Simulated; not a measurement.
Values are calculated unless marked as measured or tabulated.
Fractional charge and spin in the 6p shell of radon: the spin-up occupation runs from 1 to 2 and the spin-down occupation from 0 to 1; the fullest corner is Rn3+, [Hg] 6p(up 2, down 1). Level of theory: scalar-relativistic Kohn-Sham, PBE, spin-polarised, spherical densities, point nucleus (a radial shooting solver on a logarithmic mesh with Libxc functionals). Energy (eV) minus the two flat planes that join the four corners (they meet along the diagonal where the two added fractions sum to one electron); zero is where a piecewise linear energy would lie.

down \ up       1    1.25     1.5    1.75       2
0           0.000  -0.960  -1.278  -0.957   0.000
0.25       -0.940  -1.200  -0.825   0.181  -0.895
0.5        -1.250  -0.818   0.242  -0.784  -1.189
0.75       -0.936   0.182  -0.790  -1.145  -0.889
1           0.000  -0.914  -1.216  -0.910   0.000

Corners above the fullest one (they belong to Rn4+ and the next ion): (up 2, down 0) 38.832 eV, (up 1, down 1) 39.804 eV, (up 1, down 0) 89.474 eV. With half an added electron in each spin the energy lies 0.242 eV from the planes, and with half an added electron in spin up alone -1.278 eV. The planes are only a guide here: the flat-plane condition holds for ground states with one frontier orbital, while this shell is degenerate and averaged over m.

Cost: 25 timed runs behind this needed 0.42 to 0.46 s of wall time each (median 0.43 s), on one thread (processor not recorded).
